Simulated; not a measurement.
Initial-state core-level shifts of neutral francium when its valence configuration changes from [Rn] 7s1. Method: scalar-relativistic Kohn-Sham, r2SCAN, spin-polarised, spherical densities, finite nucleus; open shells are filled with parallel spins first (spin-orbit coupling, left out, can overturn this in heavy ions); meta-GGA in the generalised Kohn-Sham scheme; Fermi nuclear charge, rms radius 5.6951 fm; computed with a radial shooting solver on a logarithmic mesh with Libxc functionals. Shifts are changes of the shell-averaged eigenvalues in eV (positive: less bound); the change of the density at the nucleus, which sets a Mossbauer isomer shift, is in e/bohr^3, on a base of 4.457e+06.

valence,2p,3s,3d,4d,density at nucleus
7p1,-1.499,-1.501,-1.501,-1.501,-51.6
6d0.5 7s0.5,-0.430,-0.429,-0.429,-0.429,-26.6
6d1,-0.804,-0.803,-0.803,-0.802,-52.4

Run times: 4 timed runs behind this needed 0.36 to 0.67 s of wall time each, on one thread (processor not recorded).
